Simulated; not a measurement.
Calculated with an electronic-structure code (gas phase, PBE0-D4/def2-TZVP geometries, no zero-point term in ΔE). CCSD(T)/CBS is the MP2 limit (def2-TZVPP, def2-QZVPP) plus CCSD(T) − MP2 in def2-TZVPP, frozen cores. DFT in def2-TZVPP. B3LYP here is the variant with VWN-RPA as its local correlation; programs differ in this. Elements past krypton have def2 core potentials. For In, Se outer-core shells are correlated without core-valence functions, which leaves a few kJ/mol of doubt a bond. Scalar relativity is left out up to krypton. Each species was taken in one conformer, which may not be the lowest.

Consider the ligand exchange at the In–Se bond: `C[Se][InH][F]` + `CC(C)N` → `CC(C)[NH][InH][F]` + `C[SeH]`.

```json
{"level": "PBE-D4", "ΔE (kJ/mol)": "98.8", "difference from CCSD(T)/CBS": "6.4"}
{"level": "PBE0-D4", "ΔE (kJ/mol)": "102.5", "difference from CCSD(T)/CBS": "10.1"}
{"level": "B2PLYP", "ΔE (kJ/mol)": "96.8", "difference from CCSD(T)/CBS": "4.4"}
{"level": "r2SCAN", "ΔE (kJ/mol)": "100.6", "difference from CCSD(T)/CBS": "8.2"}
{"level": "B3LYP", "ΔE (kJ/mol)": "101.6", "difference from CCSD(T)/CBS": "9.2"}
{"level": "HF/def2-TZVPP", "ΔE (kJ/mol)": "109.2", "difference from CCSD(T)/CBS": "16.8"}
{"level": "MP2/def2-TZVPP", "ΔE (kJ/mol)": "90.3", "difference from CCSD(T)/CBS": "-2.1"}
{"level": "CCSD(T)/def2-TZVPP", "ΔE (kJ/mol)": "89.6", "difference from CCSD(T)/CBS": "-2.8"}
{"level": "HF/def2-QZVPP", "ΔE (kJ/mol)": "108.1", "difference from CCSD(T)/CBS": "15.7"}
{"level": "CCSD/CBS(def2)", "ΔE (kJ/mol)": "94.2", "difference from CCSD(T)/CBS": "1.8"}
{"level": "CCSD(T)/CBS", "ΔE (kJ/mol)": "92.4", "difference from CCSD(T)/CBS": "0"}
```

Largest T1 diagnostic among the species: 0.015.

In def2-TZVPP, CCSD(T) changes the Hartree–Fock value by −19.6 kJ/mol (the triples alone add −1.8 kJ/mol) and MP2 changes it by −19.0 kJ/mol. From PBE to PBE0 (25 % exact exchange), in def2-TZVPP and without D4, ΔE moves by +3.4 kJ/mol. The D4 term adds −3.8 kJ/mol with B3LYP and −2.2 kJ/mol with PBE0; it sums over pairs of atoms, weighted by their polarisabilities, and B3LYP, whose exchange is more repulsive, gets the larger term.

CCSD(T)/CBS has its own doubt, a few kJ/mol and more with outer-core shells, so smaller differences from it don't rank the levels.

Wall times of runs on species here (6 to 15 atoms): PBE-D4/def2-TZVPP single point (4 runs), 1.6 to 5.5 s each on 2 to 4 threads, plus one NVIDIA H100 GPU for one of the runs; MP2/def2-QZVPP single point (4 runs), 6 to 20 s each on 2 to 4 threads, plus one NVIDIA H100 GPU for one of the runs; PBE0-D4/def2-TZVP relaxation (4 runs), 9.5 s to 2.2 min each on 2 to 4 threads, plus one NVIDIA H100 GPU for one of the runs; PBE0-D4/def2-TZVP vibrational analysis (3 runs), 43 s to 2.2 min each on 2 to 4 threads. They ran on various AMD EPYC and Arm Neoverse processors (where recorded). Some hosts and some GPUs were shared with other jobs. The program was a development build.
